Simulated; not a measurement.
Q: Th+, 89 electrons, occupied as [Rn] 6d1 7s1 7p1 (not the ground configuration). All-electron calculation, scalar-relativistic Kohn-Sham, PBE, spin-polarised, spherical densities, finite nucleus; open shells are filled with parallel spins first (spin-orbit coupling, left out, can overturn this in heavy ions); Fermi nuclear charge, rms radius 5.7848 fm. Program: a radial shooting solver on a logarithmic mesh with Libxc functionals. Some entries of the table are withheld. Estimate them.

orbital,occ.,eigenvalue (hartree),<r> (bohr)
1s up,1,-4039.441,0.01410
1s down,1,-4039.441,0.01410
2s up,1,-749.4128,0.05924
2s down,1,-749.4119,0.05924
2p up,3,-627.6650,0.05487
2p down,3,-627.6642,0.05487
3s up,1,-188.0831,0.1528
3s down,1,-188.0826,0.1528
3p up,3,-154.0676,0.1565
3p down,3,-154.0670,0.1565
3d up,5,-123.4433,0.1422
3d down,5,-123.4425,0.1422
4s up,1,-47.52834,0.3318
4s down,1,-47.52733,0.3318
4p up,3,-36.39950,0.3565
4p down,3,-36.39848,0.3565
4d up,5,-24.82296,0.3707
4d down,5,-24.82178,0.3706
4f up,7,-12.42905,0.3702
4f down,7,-12.42779,0.3702
5s up,1,-10.71728,0.6976
5s down,1,-10.71424,0.6976
5p up,3,-7.32543,0.7848
5p down,3,-7.32239,0.7847
5d up,5,-3.66223,0.9287
5d down,5,-3.65856,0.9282
6s up,1,-2.00567,1.533
6s down,1,-1.99211,1.527
6p up,3,-1.17599,1.864
6p down,3,-1.15282,1.847
7s up,1,(1),3.653
6d up,1,-0.40134,2.818
7s down,0,(2),3.581
6d down,0,-0.35622,2.741
7p up,1,(3),(4)

A: 
(1) 7s up eigenvalue (hartree): -0.41757
(2) 7s down eigenvalue (hartree): -0.35973
(3) 7p up eigenvalue (hartree): -0.25494
(4) 7p up <r> (bohr): 4.652

Time and hardware: the run behind this took 0.44 s (wall time) on one thread (processor not recorded).
